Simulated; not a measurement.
The numbers below are computed, except where a source is named.
Correlation energies from several functionals, in hartree. Species: P [Ne] 3s2 3p3; Si2+ [Ne] 3s2; Po+ [Hg] 6p3. Level of theory: non-relativistic Kohn-Sham, exchange-only B88, spin-polarised, spherical densities, point nucleus (a radial shooting solver on a logarithmic mesh with Libxc functionals). Every spin shell is full or empty, so the densities are truly spherical. Functionals are evaluated on that one density, not self-consistently.

functional         P      Si2+      Po+
PW92         -1.1118  -0.96739  -8.6961
VWN5         -1.1175  -0.97201  -8.7316
PZ           -1.1070  -0.96516  -8.7024
Wigner      -0.68793  -0.62327  -4.4272
Chachiyo     -1.0893  -0.95008  -8.6016
PBEsol      -0.61473  -0.51303  -5.7378
P86         -0.59444  -0.49433  -5.7625
AM05         -1.0060  -0.87099  -8.2036
OP (B88)    -0.54250  -0.47867  -4.4133
revTPSS     -0.54348  -0.44945  -5.1664
SCAN        -0.52293  -0.43760  -5.1575
r2SCAN      -0.52763  -0.44137  -5.1758
Tao-Mo      -0.47703  -0.39276  -5.0136

Timing: 3 timed runs behind this took 0.17 to 0.44 s of wall time each, on one thread (processor not recorded).
